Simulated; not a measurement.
Reactions of C2H9BN2 (`CCNBN`).

Isolated molecules relaxed with PBE0-D4/def2-TZVP; ΔE leaves out vibrations. CCSD(T)/CBS adds triple-zeta CCSD(T) − MP2 to the extrapolated MP2 energy (def2 sets, frozen cores). This one scheme is used for every species, atoms too. DFT in def2-TZVPP. No spin–orbit coupling; open shells (•) take unrestricted orbitals. Spin–orbit coupling would lower the free atoms: a little for B, C. For Ge outer-core shells are correlated without core-valence functions, so the limit isn't a true one: a few kJ/mol of doubt a bond, and 10 to 20 or more in all where bonds break to atoms. Scalar relativity is left out up to krypton. Each species was taken in one conformer, which may not be the lowest.

```csv
reaction,B2PLYP (eV)
`CCNBN` + `C[BH][GeH3]` → `CBBN` + `CC[NH][GeH3]`,1.20
`CCNBN` + `OC[SiH2]F` → `NBOC[SiH2]F` + `CCN`,-0.23
`CCNBN` + `C[NH][AlH2]` → `BNCC` + `NC[NH][AlH2]`,1.45
`CCNBN` → `BN(C)CN`,1.84
`CCNBN` + `Cl[SiH2]C[SiH2]Cl` → `NBC[SiH2]Cl` + `CCN[SiH2]Cl`,0.26
`CCNBN` + H₂ → `BN` + `CCN`,0.75
`CCNBN` → `BNCCN`,1.61
`CCNBN` + `C[SiH2]O` → `CCO[SiH2]C` + `NBN`,0.11
`CCNBN` → B• + 2 C• + 9 H• + 2 N•,55.59
`CCNBN` + `N[CH2][GeH3]` → `NBCN` + `CC[NH][GeH3]`,0.87
```

**Question.** Give the CCSD(T)/CBS values in the same order. (An estimate is asked.)

**Answer.** The program gave: 1.19, -0.23, 1.42, 1.81, 0.23, 0.79, 1.57, 0.14, 55.83, 0.86 eV.

Largest T1 diagnostic: 0.014, for B•.

Wall times of runs on species here: PBE0-D4/def2-TZVP vibrational analysis (16 runs), 0.15 s to 3.2 min each. They ran on 2 to 4 threads of various AMD EPYC, Arm Neoverse and Intel Xeon processors (where recorded), plus one NVIDIA H100 GPU for 2 of the runs. Some shared hosts and GPUs; development build.
